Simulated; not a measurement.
Final energies of [silicon monosulfide]+ in kcal/mol relative to the state "doublet", each level at its own relaxed geometry (unnamed code in def2-TZVP; correlated levels with the program's default frozen cores; the program runs unrestricted). An optimiser finds the nearest stationary point, so a lower structure may exist.

The multiplicity alone is fixed; the levels may sit in different spatial states of the open shells.

CCSD(T) started from a stationary point reached with PBE0/def2-TZVP, and so inherits that basin.

The structure taken as zero, at frozen-core CCSD(T)/def2-TZVP:

```xyz
2

Si     1.0396    -0.0019    -0.0158
S     -1.0396     0.0019     0.0158
```
Charge +1, spin multiplicity 2.

```json
[
 {"state": "doublet", "ends at CCSD(T) as": "bonds of the start (C∞v)", "PBE": "0.0", "r2SCAN": "0.0", "B3LYP (VWN5)": "0.0", "PBE0": "0.0", "CCSD(T)": "0.0"},
 {"state": "quartet", "ends at CCSD(T) as": "bonds of the start (C∞v)", "PBE": "64.4", "r2SCAN": "59.1", "B3LYP (VWN5)": "65.6", "PBE0": "62.1", "CCSD(T)": "___"}
]
```

Problem. Estimate the withheld CCSD(T) energies.

Solution. 
- quartet, CCSD(T): 64.8
